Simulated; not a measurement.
`C=N[SiH](N)Cl` + `N[SiH3]` → `N[SiH](Cl)N[SiH3]` + `C=N`  (ligand exchange at the Si–N bond)

Program: an electronic-structure code. Geometries: PBE0-D4/def2-TZVP. ΔE: electronic, gas phase. CCSD(T)/CBS adds triple-zeta CCSD(T) − MP2 to the extrapolated MP2 energy (def2 sets, frozen cores). This one scheme is used for every species. DFT in def2-TZVPP. One conformer a species, not always the lowest.

`C=N[SiH](N)Cl`:

```xyz
10

C     0.200   -1.295    1.528
N     0.147   -0.109    1.117
Si    0.441    0.482   -0.479
N    -0.873    1.327   -1.145
Cl    0.833   -1.076   -1.780
H    -0.013   -1.527    2.578
H     0.453   -2.152    0.887
H     1.629    1.352   -0.381
H    -1.208    2.172   -0.712
H    -1.610    0.826   -1.613
```

`N[SiH3]`:

```xyz
7

N    -0.288   -1.020   -0.117
Si    0.226    0.619   -0.028
H    -1.264   -1.229   -0.256
H     0.141   -1.710    0.479
H    -0.360    1.344   -1.184
H    -0.166    1.361    1.207
H     1.710    0.636   -0.102
```

`N[SiH](Cl)N[SiH3]`:

Z-matrix (Å, degrees):
```
Si
Cl 1 2.073
N 1 1.706 2 103.8
N 1 1.698 2 116.0 3 -120.2
H 1 1.479 2 105.2 3 122.9
Si 3 1.735 1 129.9 2 15.4
H 3 1.010 1 114.8 2 -168.3
H 4 1.008 1 120.8 2 63.6
H 4 1.007 1 119.8 2 -83.2
H 6 1.484 3 111.7 1 50.6
H 6 1.487 3 106.2 1 169.7
H 6 1.485 3 112.5 1 -71.6
```

`C=N`:

Z-matrix (Å, degrees):
```
C
N 1 1.261
H 1 1.096 2 124.9
H 1 1.092 2 118.8 3 -180.0
H 2 1.021 1 111.0 3 -0.0
```

```
            species  r2SCAN-D4 energy (Eh)
    `C=N[SiH](N)Cl`             -900.34441
          `N[SiH3]`             -347.24022
`N[SiH](Cl)N[SiH3]`            -1152.98634
              `C=N`              -94.60865
```

Q: Work out ΔE.

A: ΔE = (-1152.98634) + (-94.60865) − (-900.34441) − (-347.24022) = -0.01036 Eh = -27.2 kJ/mol. CCSD(T)/CBS gives -31.7 kJ/mol.

Largest T1 diagnostic among the species: 0.012.

The D4 term adds −5.2 kJ/mol with B3LYP and −3.0 kJ/mol with PBE0; it sums over pairs of atoms, weighted by their polarisabilities, and B3LYP, whose exchange is more repulsive, gets the larger term. In def2-TZVPP, CCSD(T) changes the Hartree–Fock value by −7.2 kJ/mol (the triples alone add −0.2 kJ/mol) and MP2 changes it by −4.6 kJ/mol.

B3LYP here is the variant with VWN-RPA as its local correlation; programs differ in this.

Wall-clock times of runs on species here (5 to 12 atoms): PBE0-D4/def2-TZVPP single point (4 runs), 0.6 to 4 s each; r2SCAN-D4/def2-TZVPP single point (4 runs), 1.2 to 5.5 s each; PBE0-D4/def2-TZVP vibrational analysis (3 runs), 11 s to 2.2 min each; PBE0-D4/def2-TZVP relaxation (4 runs), 4 to 90 s each; CCSD(T)/def2-TZVPP single point (4 runs), 2.5 s to 3.3 min each. They ran on 2 to 4 threads of AMD EPYC 7R43 or Arm Neoverse V2 (where recorded). Some hosts were shared with other jobs. The program was a development build.
